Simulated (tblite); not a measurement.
C₅H₆BBrS.
Bonds: C1–C2, C2–C3 (aromatic), C3–C4 (aromatic), C4–S5 (aromatic), S5–C6 (aromatic), C6–B7, B7–Br8, C2–C6 (aromatic). Hydrogens: H9, H10, H11 on C1; H12 on C3; H13 on C4; H14 on B7.

Computed with GFN2-xTB (tblite), gas phase: L-BFGS steps from a force-field or distance-geometry start until the largest atomic force falls under 0.01 eV/Å.

Geometry at step 41:
```
atom  x, y, z in Å
C1     -0.5501   -1.6552    0.2597
C2      0.1617   -0.3698    0.0120
C3      1.5722   -0.3346    0.0701
C4      2.0889    0.8795   -0.2603
S5      0.8723    2.0093   -0.6675
C6     -0.4042    0.8437   -0.3472
B7     -1.7806    1.4559   -0.2250
Br8    -3.1537    0.6461    0.7700
H9      0.1772   -2.3771    0.6261
H10    -0.9509   -2.0459   -0.6770
H11    -1.3632   -1.5667    0.9777
H12     2.1737   -1.1815    0.3638
H13     3.1186    1.1782   -0.2387
H14    -1.9624    2.5176   -0.6860
```

**Question.** Give the atomic forces at this geometry.

**Answer.** 
```
atom  Fx (eV/Å)  Fy (eV/Å)  Fz (eV/Å)
  C1      0.039     -0.094     -0.022
  C2      0.122     -0.169      0.053
  C3     -0.035      0.039     -0.068
  C4      0.003      0.086      0.066
  S5      0.220      0.021     -0.031
  C6      0.165     -0.039      0.246
  B7     -0.135     -0.101     -0.056
 Br8      0.038      0.038     -0.143
  H9     -0.113     -0.061      0.085
 H10     -0.118      0.068      0.046
 H11      0.025      0.051     -0.067
 H12     -0.065      0.106     -0.068
 H13     -0.002      0.031     -0.098
 H14     -0.144      0.024      0.057
```

The largest, 0.30 eV/Å, acts on C6; the rms over all components is 0.095 eV/Å. The forces sum to zero within rounding, as they must for an isolated molecule in no field.

**Question.** Give the force on C6 in Eh/bohr and in nN.

**Answer.** 0.299 eV/Å ÷ 51.422 = 0.00581 Eh/bohr, and 0.299 eV/Å × 1.602 = 0.48 nN.

**Question.** How far is this geometry from the end of the optimisation?

**Answer.** 0.113 eV above it, and 0.289 Å rms away after alignment. The bonds farthest from their final lengths, with half the difference of the two atoms' forces along the bond (positive lengthens):

```
  bond  now (Å)  final (Å)  force along bond (eV/Å)
B7–Br8    1.879      1.874                    -0.12
 C4–S5    1.709      1.705                    -0.09
 C6–B7    1.511      1.515                    +0.11
C3–H12    1.079      1.076                    -0.03
 C2–C6    1.386      1.390                    +0.02
 C2–C3    1.412      1.409                    -0.08
```

The angle farthest from its final value is S5–C6–B7, 114.0° against 117.0°.

The cost below is that of the whole relaxation. The run took 0.54 s of wall time on one thread of an AMD EPYC 9B45, shared host with 96 logical CPUs at a one-minute load of 13.
